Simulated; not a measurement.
Cs5+, configuration [Kr] 4d10 5p2 6s2 (not the ground configuration). Method: Dirac Kohn-Sham, BLYP, spin-unpolarised, spherical densities, finite nucleus; open shells are shared between the two j in proportion to 2j + 1; Fermi nuclear charge, rms radius 4.8041 fm; computed with a radial shooting solver on a logarithmic mesh with Libxc functionals.

Normalised radial functions P(r) = r R(r) (large component), r in bohr:

```
   r/bohr * 4d3/2, o 4d5/2, + 6s1/2 (the largest magnitude, 1.21, reaches the edge; | marks zero, & curves that meet)
 0.001224                             &
 0.001633                             &+
 0.002196                             &+
 0.002928                             &+
 0.003937                             &+
 0.005293                             &+
  0.00706                             & +
 0.009492                             & +
  0.01266                             & +
  0.01702                             & +
  0.02288                             o&
  0.03052                             +&
  0.04103                            +| &
  0.05473                           + |  o*
  0.07358                          +  |     &
  0.09893                           + |         &
   0.1319                             +            o*
   0.1774                             |  +           &
   0.2366                             |   +       &
   0.3181                             |+&
   0.4277                *o      +    |
   0.5704     &                 +     |
   0.7669  &                         +|
    1.023        &                    |       +
    1.375                  &          |        +
    1.849                         &  +|
    2.466                +           &|
    3.316              +              &
    4.422                     +       &
    5.946                           + &
    7.994                             &
```

4d3/2: eigenvalue -145.63 eV, 1 radial node at r = 0.331 bohr, <r> = 0.818 bohr, 90 % of the charge inside 1.23 bohr. 4d5/2: eigenvalue -143.28 eV, 1 radial node at r = 0.335 bohr, <r> = 0.827 bohr, 90 % of the charge inside 1.24 bohr. 6s1/2: eigenvalue -39.400 eV, 5 radial nodes at r = 0.0323, 0.128, 0.336, 0.784, 1.80 bohr, <r> = 3.01 bohr, 90 % of the charge inside 4.18 bohr.

Run time: the run behind this took 0.17 s of wall time on one thread of Arm Neoverse N1. The host was shared with other jobs.
